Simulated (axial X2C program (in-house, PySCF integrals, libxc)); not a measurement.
# Photoelectron levels of NhCl by EOM-IP-CCSD

Calculated with an in-house all-electron X2C program for linear molecules (integrals from PySCF): two-component X2C with atomic mean-field Coulomb and Gaunt terms, Gaussian nuclei, basis Nh dyall-cv3z, Cl dyall-av3z with contracted cores.

R = 2.566 Å (near the PBE0 minimum at charge 0 of the determinant lowest at the starting distance; the state shown can have its own minimum elsewhere).

Vertical ionisation energies of NhCl to the states of NhCl⁺:

```
Ω of NhCl⁺  vertical IE (eV)  above lowest (cm⁻¹)                   ionised spinor  one-hole weight
       1/2            10.020                    0   64% Cl pσ, 15% Nh pσ, 6% Cl pπ             0.94
       3/2            10.100                  643                        96% Cl pπ             0.93
       1/2            10.208                 1517                        87% Cl pπ             0.93
       1/2            16.571                52833  48% Nh sσ, 16% Nh dσ, 15% Cl pσ             0.88
       3/2            16.815                54803             80% Nh dπ, 18% Nh dδ             0.92
       1/2            16.835                54962  42% Nh dσ, 28% Nh dπ, 26% Nh sσ             0.93
```

Problem. Take the first Ω = 1/2 and Ω = 3/2 rows of π character: how far apart are they, and which lies lower?

Solution. E(3/2) − E(1/2) = 643 − 1517 = -874 cm⁻¹ at EOM-IP-CCSD: inverted, Ω = 3/2 lower. Splittings at this level can be off by ten to twenty per cent.

This point took 29 s on 1 thread of Arm Neoverse N1, on a shared host.

Reference electrons by ω block (each with its −ω partner): 1/2: 36, 3/2: 19, 5/2: 8, 7/2: 2. 20 electrons of NhCl correlated (inner shells frozen), 88 natural virtual spinors (a truncated set); levels can be off by some tenths of an eV. Roots sought by Ω: (1/2: 4, 3/2: 3, 5/2: 1); rows need 60 % one-particle weight and stop where some Ω has no more roots. Missing are any skipped roots, higher Ω and states of a further excitation; these come out far too high here and may in truth be low or lowest. T1 of the reference 0.010 (Lee–Taylor). Number of frozen shells: Nh 6 s, 5 p, 3 d, 2 f; Cl 2 s, 1 p.
